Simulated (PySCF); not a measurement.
Structure elucidation problem

An unknown has the formula C7H12BN. Its calculated NMR data are:

$^{1}$H NMR (400 MHz, computed): δ 2.53 (br, 2H), 2.13 (t, 2H), 1.72 (s, 3H), 1.72 (m, 2H), 1.12 (t, 3H).

$^{13}$C{$^{1}$H} NMR (computed): δ 120.1 (C), 97.5 (C), 94.5 (C), 22.1 (CH2), 19.3 (CH2), 15.4 (CH3), 4.6 (CH3).

Theory: PBE0-D3(BJ)/def2-SVP geometry, NMR shieldings at CAM-B3LYP/pcSseg-1/GIAO, in PySCF (in vacuum, equivalent nuclei averaged, non-relativistic, one conformer).

Scale: $^{1}$H (σref 31.33), $^{13}$C (σref 182.45) against TMS (reference shieldings calculated alike).

Question: Which candidate is it?
A. CC#C[BH2-][N+]#CCCC
B. CB(C)C(C#N)=C(C)C
C. CC1CCB(C#N)CC1

Answer: A. 

7 carbon signals for 7 carbons: no two carbons are equivalent. Carbon types of the structure: 3 × C, 2 × CH2, 2 × CH3, leaving 2 H on heteroatoms. δC 120.1: nitrilium-type carbon. δC 97.5, 94.5: alkyne carbon; the triple bond shields along its axis, which puts it between sp3 and sp2 carbons. δC 19.3: sp3 CH2 α to a nitrile; aliphatic region, no heteroatom directly attached. δC 15.4: methyl carbon; a saturated carbon with 1 carbon neighbour and no heteroatom attached. δH 1.12: hydrogen on a methyl carbon; far from electronegative atoms and π systems.

The others: CC1CCB(C#N)CC1 would give 5 carbon signals, not 7; CB(C)C(C#N)=C(C)C would give 6 carbon signals, not 7.

Hydrogens on boron are broadened and split by $^{11}$B (spin 3/2, 80 %) and 10B (spin 3). A carbon bonded to boron is broadened by the quadrupolar boron nucleus and is often missing from a measured spectrum. Shifts are as computed, not scaled to solution data. Of 1309 compounds with measured shifts, 239 miss one by over three times the rms of a fit or turn the order of signals round; such compounds aren't used in these exercises. Multiplicities follow the n + 1 count of equivalent neighbours, as no J values were calculated; m marks all less simple cases, F and P coupling included.

Timing: 3 timed runs behind this (CAM-B3LYP/pcSseg-1 NMR shielding; inputs of 21 atoms) took 37 s to 2.1 min of wall time each, on one thread of Intel Xeon 6975P-C or Intel Xeon at 2.5 GHz. The hosts were shared with other jobs, which can slow a run.
